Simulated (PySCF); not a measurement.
Here is a job for PySCF.
```python
from pyscf import gto, scf, mp

mol = gto.Mole()
mol.atom = '''
    C     0.59897094    1.24885200    0.15955364
    C     1.40570993    0.04186595   -0.18560161
    O     0.63998807   -1.01955157   -0.71613892
    C    -0.52315057   -1.23203372    0.04715519
    C    -1.39176690    0.02645311    0.03478837
    O    -0.69746739    1.12408553    0.58826941
    H     1.08959805    2.09433224    0.60908430
    H     1.94997237   -0.32539905    0.71442836
    H     2.15598712    0.28809110   -0.94310172
    H    -1.05001334   -2.06848449   -0.41340662
    H    -0.25934805   -1.48825256    1.08495960
    H    -1.67272853    0.25579124   -1.00256336
    H    -2.29221360   -0.10317418    0.63818200
'''
mol.basis = '6-31g*'
mol.spin = 1
mol.verbose = 4
mol.build()

mf = scf.UHF(mol)
mf.kernel()

pt = mp.MP2(mf, frozen=6)
pt.kernel()
print('E(MP2) = %.10f' % pt.e_tot)
```

### Question
What does this run give for the SCF-reference Mulliken (on the basis functions themselves) charges in atom order, number of basis functions?

### Answer

| Item | Value |
|---|---|
| SCF-reference Mulliken (on the basis functions themselves) charges in atom order | C1 0.11, C2 -0.02, O3 -0.65, C4 -0.02, C5 0.00, O6 -0.63, H7 0.18, H8 0.15, H9 0.19, H10 0.18, H11 0.16, H12 0.17, H13 0.18 |
| number of basis functions | 98 |

These values belong to the state on which the SCF converged, which isn't shown to be the lowest.
